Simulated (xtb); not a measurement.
Relaxation of C2H10OSi2 (intended: SMILES C[SiH2][Si@@H](C)O; torsions set: C1-Si2-Si3-O5 = 60 deg, H6-C1-Si2-Si3 = 60 deg, Si2-Si3-C4-H12 = 60 deg). Method: GFN2-xTB (xtb 6.7.1).

```bash
xtb start.xyz --gfn 2 --chrg 0 --uhf 0 --ohess vtight --cycles 600 --iterations 500
```

```xyz
15

C     -0.210304     1.910968     0.910084
Si    -1.014853     0.228247     0.964760
Si     0.233351    -1.219511    -0.188638
C      0.371477    -0.637693    -1.956309
O      1.799494    -1.307609     0.507278
H     -0.127982     2.246903    -0.143719
H      0.802075     1.850915     1.359815
H     -0.827119     2.633690     1.482658
H     -1.120913    -0.220640     2.360731
H     -2.354661     0.305516     0.364639
H     -0.397389    -2.547320    -0.156875
H      0.846438     0.364452    -1.978983
H     -0.640773    -0.578313    -2.405893
H      0.991537    -1.353918    -2.533608
H      1.649569    -1.675750     1.414289
```

Output:

```
   -------------------------------------------------
          |                Calculation Setup                |
           -------------------------------------------------

          program call               : xtb start.xyz --gfn 2 --chrg 0 --uhf 0 --ohess vtight --cycles 600 --iterations 500
          coordinate file            : start.xyz


           -------------------------------------------------
          |                 G F N 2 - x T B                 |
           -------------------------------------------------

        Reference                      10.1021/acs.jctc.8b01176
      * Hamiltonian:
        H0-scaling (s, p, d)           1.850000    2.230000    2.230000
        zeta-weighting                 0.500000
      * Dispersion:
        s8                             2.700000
        a1                             0.520000
        a2                             5.000000
        s9                             5.000000
      * Repulsion:
        kExp                           1.500000    1.000000
        rExp                           1.000000
      * Coulomb:
        alpha                          2.000000
        third order                    shell-resolved
        anisotropic                    true
        a3                             3.000000
        a5                             4.000000
        cn-shift                       1.200000
        cn-exp                         4.000000
        max-rad                        5.000000


          ...................................................
          :                      SETUP                      :
          :.................................................:
          :  # basis functions                  42          :
          :  # atomic orbitals                  40          :
          :  # shells                           22          :
          :  # electrons                        32          :
          :  max. iterations                   500          :
          :  Hamiltonian                  GFN2-xTB          :
          :  restarted?                      false          :
          :  GBSA solvation                  false          :
          :  PC potential                    false          :
          :  electronic temp.          300.0000000     K    :
          :  accuracy                    1.0000000          :
          :  -> integral cutoff          0.2500000E+02      :
          :  -> integral neglect         0.1000000E-07      :
          :  -> SCF convergence          0.1000000E-05 Eh   :
          :  -> wf. convergence          0.1000000E-03 e    :
          :  Broyden damping             0.4000000          :
          :  net charge                          0          :
          :  unpaired electrons                  0          :
          ...................................................

 iter      E             dE          RMSdq      gap      omega  full diag
   1    -16.9966870 -0.169967E+02  0.536E+00    4.87       0.0  T
   2    -17.0835846 -0.868976E-01  0.253E+00    4.40       1.0  T
   3    -17.0863644 -0.277979E-02  0.194E+00    4.50       1.0  T
   4    -17.0888785 -0.251403E-02  0.763E-01    4.51       1.0  T
   5    -17.0887526  0.125890E-03  0.529E-01    4.49       1.0  T
   6    -17.0894498 -0.697260E-03  0.254E-01    4.50       1.0  T
   7    -17.0895172 -0.673229E-04  0.885E-02    4.48       1.0  T
   8    -17.0895262 -0.907747E-05  0.255E-02    4.48       1.0  T
   9    -17.0895265 -0.254145E-06  0.107E-02    4.48       2.4  T
  10    -17.0895266 -0.774737E-07  0.528E-03    4.48       4.9  T
  11    -17.0895266 -0.148393E-07  0.211E-03    4.48      12.2  T
  12    -17.0895266 -0.905954E-08  0.897E-04    4.48      28.8  T
  13    -17.0895266 -0.120167E-08  0.378E-04    4.48      68.3  T

   *** convergence criteria satisfied after 13 iterations ***

         #    Occupation            Energy/Eh            Energy/eV
      -------------------------------------------------------------
         1        2.0000           -0.7802113             -21.2306
       ...           ...                  ...                  ...
        10        2.0000           -0.4633237             -12.6077
        11        2.0000           -0.4581019             -12.4656
        12        2.0000           -0.4552579             -12.3882
        13        2.0000           -0.4246630             -11.5557
        14        2.0000           -0.4101583             -11.1610
        15        2.0000           -0.4030408             -10.9673
        16        2.0000           -0.3529628              -9.6046 (HOMO)
        17                         -0.1883201              -5.1245 (LUMO)
        18                         -0.1817975              -4.9470
        19                         -0.1560767              -4.2471
        20                         -0.1293141              -3.5188
        21                         -0.1213899              -3.3032
       ...                                ...                  ...
[...]

     #   Z          #   Z                                           value/Å
     1   6 C        2  14 Si                                      1.9007709
     2  14 Si       3  14 Si                                      2.3093679 (max)
     3  14 Si       4   6 C                                       1.8982060
     3  14 Si       5   8 O                                       1.6360952
     1   6 C        6   1 H                                       1.0870633
     1   6 C        7   1 H                                       1.0873686
     1   6 C        8   1 H                                       1.0856648
     2  14 Si       9   1 H                                       1.4749567
     2  14 Si      10   1 H                                       1.4767967
     3  14 Si      11   1 H                                       1.4773712
     4   6 C       12   1 H                                       1.0867338
     4   6 C       13   1 H                                       1.0860862
     4   6 C       14   1 H                                       1.0861950
     5   8 O       15   1 H                                       0.9514215 (min)

 * 6 distinct bonds (by element types)

   Z      Z             #   av. dist./Å        max./Å        min./Å
   1 H    6 C           6     1.0865186     1.0873686     1.0856648
   1 H    8 O           1     0.9514215     0.9514215     0.9514215
Molecule has no symmetry elements
It seems to be the C1 point group
   1 H   14 Si          3     1.4763748     1.4773712     1.4749567
   6 C   14 Si          2     1.8994885     1.9007709     1.8982060
   8 O   14 Si          1     1.6360952     1.6360952     1.6360952
  14 Si  14 Si          1     2.3093679     2.3093679     2.3093679

           -------------------------------------------------
          |               Frequency Printout                |
           -------------------------------------------------
 projected vibrational frequencies (cm⁻¹)
eigval :       -0.00    -0.00    -0.00     0.00     0.00     0.00
eigval :       27.39    98.11   119.48   141.66   167.76   189.67
eigval :      223.14   253.49   393.31   444.74   561.29   624.61
eigval :      654.81   691.86   728.94   747.29   777.81   813.50
eigval :      816.96   820.91   826.94   847.47   884.00  1373.46
eigval :     1374.58  1489.50  1491.75  1495.36  1497.55  2111.11
eigval :     2137.82  2160.63  3023.04  3027.39  3030.48  3037.30
eigval :     3039.34  3041.82  3695.39
 reduced masses (amu)
   1: 18.15   2: 19.46   3: 13.46   4: 14.60   5: 17.53   6: 17.83   7: 11.92   8: 10.60
   9:  1.50  10:  3.19  11: 15.18  12: 16.40  13: 14.33  14:  3.09  15:  6.61  16: 22.28
  17:  1.22  18:  2.00  19:  2.04  20:  3.58  21: 10.40  22: 15.18  23:  8.50  24:  3.70
  25:  4.33  26:  3.89  27:  4.20  28:  5.91  29: 17.36  30:  3.07  31:  3.07  32:  1.60
  33:  1.59  34:  1.60  35:  1.60  36:  1.84  37:  1.99  38:  1.73  39:  1.89  40:  1.66
  41:  1.88  42:  1.80  43:  1.50  44:  1.64  45:  1.88
 IR intensities (km·mol⁻¹)
   1:  0.02   2:  0.02   3:  0.11   4:  0.04   5:  0.04   6:  0.03   7:  0.34   8:  2.13
   9:  0.53  10:  1.99  11:  5.47  12:  2.36  13:  5.46  14:111.17  15: 26.62  16:  0.23
  17:  4.95  18:206.63  19:310.40  20: 56.66  21: 34.30  22: 90.68  23: 85.94  24:126.68
  25:443.09  26: 30.93  27:105.55  28: 17.94  29:232.68  30:  2.57  31: 10.71  32:  0.40
  33:  0.64  34:  0.08  35:  0.67  36:188.30  37:575.91  38:324.94  39: 34.02  40: 27.59
  41: 36.96  42: 32.47  43: 20.23  44: 18.82  45: 10.95
 Raman intensities (Ä⁴*amu⁻¹)
   1:  0.00   2:  0.00   3:  0.00   4:  0.00   5:  0.00   6:  0.00   7:  0.00   8:  0.00
   9:  0.00  10:  0.00  11:  0.00  12:  0.00  13:  0.00  14:  0.00  15:  0.00  16:  0.00
  17:  0.00  18:  0.00  19:  0.00  20:  0.00  21:  0.00  22:  0.00  23:  0.00  24:  0.00
  25:  0.00  26:  0.00  27:  0.00  28:  0.00  29:  0.00  30:  0.00  31:  0.00  32:  0.00
  33:  0.00  34:  0.00  35:  0.00  36:  0.00  37:  0.00  38:  0.00  39:  0.00  40:  0.00
  41:  0.00  42:  0.00  43:  0.00  44:  0.00  45:  0.00
 output can be read by thermo (or use thermo option).
 writing <g98.out> molden fake output.
 recommended (thermochemical) frequency scaling factor: 1.0
           -------------------------------------------------
          |             Thermodynamic Functions             |
           -------------------------------------------------

c1  symmetry found (for desy threshold:  0.10E+00) used in thermo

          ...................................................
          :                      SETUP                      :
          :.................................................:
          :  # frequencies                          39      :
          :  # imaginary freq.                       0      :
          :  linear?                             false      :
          :  only rotor calc.                    false      :
          :  symmetry                               c1      :
          :  rotational number                       1      :
          :  scaling factor                  1.0000000      :
          :  rotor cutoff                   50.0000000 cm⁻¹ :
          :  imag. cutoff                  -20.0000000 cm⁻¹ :
          :.................................................:

    mode    ω/cm⁻¹     T·S(HO)/kcal·mol⁻¹    T·S(FR)/kcal·mol⁻¹   T·S(vib)
   ------------------------------------------------------------------------
       1     27.39    -1.79190 (  8.26%)    -1.23414 ( 91.74%)    -1.28021
       2     98.11    -1.04100 ( 93.68%)    -0.85667 (  6.32%)    -1.02935
       3    119.48    -0.92686 ( 97.02%)    -0.79832 (  2.98%)    -0.92304
       4    141.66    -0.82924 ( 98.47%)    -0.74790 (  1.53%)    -0.82800
       5    167.76    -0.73356 ( 99.22%)    -0.69782 (  0.78%)    -0.73328
       6    189.67    -0.66520 ( 99.52%)    -0.66149 (  0.48%)    -0.66518
       7    223.14    -0.57646 ( 99.75%)    -0.61335 (  0.25%)    -0.57656
       8    253.49    -0.50869 ( 99.85%)    -0.57558 (  0.15%)    -0.50879
   ------------------------------------------------------------------------

   temp. (K)  partition function   enthalpy   heat capacity  entropy
                                   cal/mol     cal/K/mol   cal/K/mol   J/K/mol
 298.15  VIB  0.126E+04             4436.987     27.107     27.295
         ROT  0.262E+06              888.752      2.981     27.773
         INT  0.330E+09             5325.739     30.088     55.068
         TR   0.106E+28             1481.254      4.968     39.881
         TOT                        6806.9928    35.0560    94.9496   397.2693

       T/K    H(0)-H(T)+PV         H(T)/Eh          T*S/Eh         G(T)/Eh
   ------------------------------------------------------------------------
    298.15    0.108476E-01    0.122208E+00    0.451136E-01    0.770946E-01
   ------------------------------------------------------------------------

         :::::::::::::::::::::::::::::::::::::::::::::::::::::
         ::                  THERMODYNAMIC                  ::
         :::::::::::::::::::::::::::::::::::::::::::::::::::::
         :: total free energy         -16.852590984137 Eh   ::
         ::.................................................::
         :: total energy              -16.929685597657 Eh   ::
         :: zero point energy           0.111360621090 Eh   ::
         :: G(RRHO) w/o ZPVE           -0.034266007570 Eh   ::
         :: G(RRHO) contrib.            0.077094613520 Eh   ::
         :::::::::::::::::::::::::::::::::::::::::::::::::::::

optimized geometry written to: xtbopt.xyz


           -------------------------------------------------
          | TOTAL ENERGY              -16.929685597657 Eh   |
          | TOTAL ENTHALPY            -16.807477343080 Eh   |
          | TOTAL FREE ENERGY         -16.852590984137 Eh   |
          | GRADIENT NORM               0.001815651221 Eh/α |
          | HOMO-LUMO GAP               4.469001849360 eV   |
           -------------------------------------------------
```

The run did not converge; its last values are not results. Cause: the optimiser ran out of steps.
